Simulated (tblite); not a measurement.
Compound: C₅H₈Cl₂F (doublet state).
Cartesian coordinates in Å at the GFN2-xTB level; atoms count from 1:
```xyz
16
C5H8Cl2F angstrom
C     -1.7129   -1.0337    0.2522
C     -0.5519   -0.1749   -0.0789
C     -0.7289    0.9224   -1.0666
F      0.1182    0.7681   -2.1600
C      0.6604   -0.2434    0.7198
Cl     0.4168    0.9272    2.1847
C      1.9379    0.1897    0.0286
Cl     3.3449   -0.0824    1.0838
H     -2.4099   -0.5054    0.9122
H     -2.2640   -1.2995   -0.6491
H     -1.3978   -1.9393    0.7644
H     -1.7436    0.9422   -1.4724
H     -0.4754    1.9026   -0.6404
H      0.7848   -1.2096    1.2097
H      1.9240    1.2486   -0.2254
H      2.0898   -0.4037   -0.8738
```

Structure optimised with GFN2-xTB, isolated species. This method treats the open shell by occupation alone, without spin polarisation.

Masses are those of the commonest isotopes; rigid-rotor values at the optimised geometry. The values belong to one conformer with, in the numbering `[CH3:1][C:2]([CH2:3][F:4])[C@H:5]([Cl:6])[CH2:7][Cl:8]`, C1–C2–C3–F4 -120°, C1–C2–C5–Cl6 -86°, C2–C5–C7–Cl8 -175°.

(1) Give the principal moments of inertia and the rotational constants in cm⁻¹.

(2) Classify the top.

(3) Is it planar, by Δ = Ic − Ia − Ib?

(4) Where do the levels up to J = 4 lie, in cm⁻¹?

(5) Estimate the classical rotational partition function at 25 K, 100 K and 500 K.

Results:

(1) Ia = 299.99, Ib = 550.08, Ic = 710.24 u·Å²; 505379 MHz·u·Å²/I gives 1685, 918.7 and 711.6 MHz, that is A = 0.05619, B = 0.03065, C = 0.02373 cm⁻¹.

(2) An asymmetric top. Ray's parameter κ = (2B − A − C)/(A − C) = -0.574; −1 is the prolate and +1 the oblate limit.

(3) Not planar: Δ = Ic − Ia − Ib = -139.83 u·Å². For a rigid frame Δ = −2 Σ m c², so Σ m c² = 69.91 u·Å² lies off the ab plane: 14.67 from hydrogen and 55.24 from heavier atoms. The atom farthest from that plane is 2.20 Å away.

(4) Above 0(0,0):
J = 1: 1(0,1) 0.0544, 1(1,1) 0.0799, 1(1,0) 0.0868
J = 2: 2(0,2) 0.1619, 2(1,2) 0.1818, 2(1,1) 0.2025, 2(2,1) 0.2792, 2(2,0) 0.2804
J = 3: 3(0,3) 0.3204, 3(1,3) 0.3338, 3(1,2) 0.3752, 3(2,2) 0.4423, 3(2,1) 0.4482, 3(3,1) 0.5880, 3(3,0) 0.5882
J = 4: 4(0,4) 0.5275, 4(1,4) 0.5355, 4(1,3) 0.6036, 4(2,3) 0.6589, 4(2,2) 0.6752, 4(3,2) 0.8076, 4(3,1) 0.8086, 4(4,1) 1.0088, 4(4,0) 1.0088
The levels of one J sum to (2J + 1)J(J + 1)(A + B + C)/3.

(5) Point group C1, symmetry number σ = 1; q = (√π/σ)·√((kT/h)³/(ABC)), k/h = 20836.6 MHz/K: 20100 at 25 K, 161000 at 100 K, 1800000 at 500 K.

For this open shell read J as N, the rotation without spin; fine and hyperfine splittings come on top. Its GFN2-xTB frequencies are all real (lowest 40 cm⁻¹). These are rigid-rotor constants of the computed structure; measured ground-state constants (B0) also hold zero-point vibration.

The run took 0.71 s of wall time on an Arm Neoverse N1 with one thread, on a shared host. These figures are those of the optimisation.
